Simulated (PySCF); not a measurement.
C₈H₅NO₂RuS (singlet state).
Structure used (PBE0-D3(BJ)/def2-SVP), in Å, numbered top down from 1:
```xyz
18
C8H5NO2RuS angstrom
Ru     0.0151    0.1698   -0.4040
C      1.2003   -0.5472    1.3715
C     -0.1759   -0.7138    1.6840
C     -0.8144    0.5519    1.6610
C      0.1850    1.5333    1.3304
C      1.4229    0.8569    1.1564
H      1.9485   -1.3360    1.3271
H     -0.6779   -1.6685    1.8352
H     -1.8643    0.7458    1.8722
H      0.0304    2.6093    1.2646
H      2.3789    1.3264    0.9281
C      1.2873    0.1083   -1.7676
O      2.1007    0.0893   -2.5685
C     -1.0932    1.2573   -1.4437
O     -1.7732    1.9433   -2.0519
N     -0.8984   -1.4683   -1.1457
C     -1.3511   -2.2024   -1.9620
S     -1.9770   -3.2382   -3.0095
```

The calculation used PySCF 2.14.0, PBE0-D3(BJ)/def2-SVP geometry optimisation, gas phase, def2 core potentials past Kr.

Masses are those of the commonest isotopes; rigid-rotor values at the optimised geometry. The values belong to one conformer.

Question: Give the principal moments of inertia and the rotational constants in MHz.

Answer: Ia = 564.12, Ib = 1214.79, Ic = 1279.42 u·Å²; 505379 MHz·u·Å²/I gives A = 895.9, B = 416.0, C = 395.0 MHz.

Question: Classify the top.

Answer: A near-prolate asymmetric top; Ray's κ = -0.916.

Question: Is it planar, by Δ = Ic − Ia − Ib?

Answer: Not planar: Δ = Ic − Ia − Ib = -499.49 u·Å². For a rigid frame Δ = −2 Σ m c², so Σ m c² = 249.74 u·Å² lies off the ab plane: 13.33 from hydrogen and 236.42 from heavier atoms. The atom farthest from that plane is 2.23 Å away.

Question: Give the other two planar moments, Paa and Pbb, and the rms extents of the mass along the axes.

Answer: Paa = Σ m a² = (Ib + Ic − Ia)/2 = 965.04 and Pbb = Σ m b² = (Ia + Ic − Ib)/2 = 314.38 u·Å². With the mass M = 280.91 u, the rms extents √(P/M) along a, b and c are 1.85, 1.06, 0.94 Å.

Question: List the rotational levels J(Ka,Kc) to J = 3 (K).

Answer: Above 0(0,0), as E/k:
J = 1: 1(0,1) 0.039, 1(1,1) 0.062, 1(1,0) 0.063
J = 2: 2(0,2) 0.117, 2(1,2) 0.139, 2(1,1) 0.142, 2(2,1) 0.211, 2(2,0) 0.211
J = 3: 3(0,3) 0.233, 3(1,3) 0.254, 3(1,2) 0.260, 3(2,2) 0.328, 3(2,1) 0.328, 3(3,1) 0.445, 3(3,0) 0.445
The levels of one J sum to (2J + 1)J(J + 1)(A + B + C)/3.

Question: Which types of transition are allowed, and where do some lines up to J = 3 fall?

Answer: The dipole components are |μa| = 8.83 D, |μb| = 0.54 D, |μc| = 0.02 D. Intensities carry the squares of the components, which stand as 1.00 : 0.00 : 0.00 (a : b : c). Some lines, for components of 0.1 D or more:

```tsv
type	branch	J(Ka,Kc)	MHz	lower level (cm⁻¹)
b	Q	1(1,0) ← 1(0,1)	501	0.027
b	Q	3(1,2) ← 3(0,3)	556	0.162
a	R	1(0,1) ← 0(0,0)	811	0.000
b	R	3(1,2) ← 2(2,1)	1025	0.147
b	R	2(0,2) ← 1(1,1)	1142	0.043
b	R	1(1,1) ← 0(0,0)	1291	0.000
b	Q	3(2,1) ← 3(1,2)	1412	0.181
b	Q	2(2,0) ← 2(1,1)	1440	0.099
b	Q	3(2,2) ← 3(1,3)	1535	0.177
a	R	2(1,2) ← 1(1,1)	1601	0.043
a	R	2(0,2) ← 1(0,1)	1621	0.027
a	R	2(1,1) ← 1(1,0)	1643	0.044
b	R	3(0,3) ← 2(1,2)	1971	0.096
b	R	2(1,2) ← 1(0,1)	2081	0.027
a	R	3(1,3) ← 2(1,2)	2401	0.096
a	R	3(0,3) ← 2(0,2)	2430	0.081
a	R	3(2,2) ← 2(2,1)	2433	0.147
a	R	3(2,1) ← 2(2,0)	2436	0.147
b	Q	3(3,0) ← 3(2,1)	2449	0.228
b	Q	3(3,1) ← 3(2,2)	2452	0.228
a	R	3(1,2) ← 2(1,1)	2464	0.099
b	R	3(1,3) ← 2(0,2)	2861	0.081
b	R	2(2,1) ← 1(1,0)	3083	0.044
b	R	3(2,2) ← 2(1,1)	3873	0.099
b	R	3(2,1) ← 2(1,2)	3939	0.096
b	R	3(3,1) ← 2(2,0)	4885	0.147
b	R	3(3,0) ← 2(2,1)	4885	0.147
```

PBE0-D3(BJ)/def2-SVP frequencies: not computed here. These are rigid-rotor constants of the computed structure; measured ground-state constants (B0) also hold zero-point vibration. Quadrupole hyperfine structure (14N) is left out.

Timing: the PBE0-D3(BJ)/def2-SVP geometry optimisation behind this (18 atoms in its input) took 28 min of wall time on one thread of AMD EPYC, with a peak memory of 1.4 GiB. The host was shared with other jobs.
